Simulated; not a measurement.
A nudged elastic band was laid between two geometries of C2H6ClFMg (11 atoms, charge 0, multiplicity 1).

All numbers below come from an electronic-structure code, RKS PBE0-D4/STO-3G.

- movable images: 5
- climbing image: yes
- spring: 5.0 eV/Å²
- optimiser: quadratic models (default)
- start path: through a guess of the saddle point
- force threshold: 0.03 eV/Å
- iteration limit: 60
- end points: relaxed

First end point:

```xyz
11
Properties=species:S:1:pos:R:3
Mg -0.822 1.134 -0.931
C 0.621 -0.208 -0.683
C 0.611 -0.958 0.676
Cl -1.976 2.504 -2.066
H -0.959 0.550 1.307
F -1.516 1.193 0.812
H 0.585 -0.978 -1.468
H 1.614 0.253 -0.785
H -0.321 -1.524 0.832
H 0.734 -0.274 1.536
H 1.429 -1.690 0.771
```

Last end point:

```xyz
11
Properties=species:S:1:pos:R:3
Mg -1.509 1.418 -0.358
C 1.169 -0.298 -0.384
C 0.105 -0.805 0.612
Cl -3.304 1.207 0.724
H 0.769 0.620 -0.904
F -0.198 1.808 -1.343
H 1.395 -1.076 -1.123
H 2.095 -0.052 0.149
H -0.834 -1.072 0.099
H -0.124 -0.047 1.380
H 0.435 -1.704 1.148
```

(1) What changes between the two ends?

(2) What energy profile does the band end with?

(3) What is the geometry of the highest image?

(4) What are the harmonic wavenumbers there?

Answers

(1) Bonds broken: Mg1–C2, H5–F6. Bonds formed: C2–H5. C2H6ClFMg becomes C2H6 + ClFMg.

(2) The forces met the threshold. The highest image is number 2 of 0 to 6, 0.154 eV above the first end and 0.726 eV above the last; the last end lies 0.572 eV below the first. A vibrational analysis at the climbing image gives one clearly imaginary mode, 200i cm⁻¹: a first-order saddle point. The orbitals stay closed-shell, which can raise the energy where a bond breaks towards radicals; this wasn't checked here. Limits of this set-up: minimal basis.

```
image  path coordinate (Å)  energy (eV)  Mg1–C2 (Å)  H5–F6 (Å)  C2–H5 (Å)
    0                 0.00        0.000        1.99       0.98       2.65
    1                 1.94        0.034        1.98       0.98       2.58
    2                 3.89        0.154        2.08       1.07       1.58
    3                 4.97       -0.457        2.97       1.59       1.13
    4                 6.06       -0.534        3.35       1.60       1.13
    5                 7.14       -0.563        3.25       1.60       1.13
    6                 8.23       -0.572        3.18       1.59       1.13
```

(3) 
```xyz
11
Properties=species:S:1:pos:R:3:forces:R:3
Mg -1.086 1.072 -0.661 0.00 -0.01 0.00
C 0.686 0.092 -0.174 0.00 0.00 -0.02
C 0.289 -1.251 0.492 0.00 0.00 0.00
Cl -2.791 1.001 -1.896 0.00 0.00 0.00
H 0.240 1.429 0.544 0.00 0.01 0.01
F -0.505 2.195 0.621 0.01 0.00 0.00
H 0.977 -0.120 -1.217 0.00 0.00 0.01
H 1.645 0.398 0.278 0.00 0.00 0.00
H -0.584 -1.710 0.006 0.00 0.00 0.00
H 0.031 -1.110 1.551 0.00 0.00 0.00
H 1.098 -1.995 0.457 0.00 0.00 0.00
```

(4) 200i, 38, 124, 151, 199, 212, 408, 582, 616, 821, 987, 1008, 1104, 1197, 1329, 1421, 1453, 1616, 1709, 1727, 1735, 2851, 3303, 3333, 3392, 3493, 3502 cm⁻¹.

The run took 4 min on 1 thread of Intel(R) Xeon(R) Platinum 8259CL CPU @ 2.50GHz (Skylake/Cascade Lake) (shared host), peak memory 0.18 GiB.
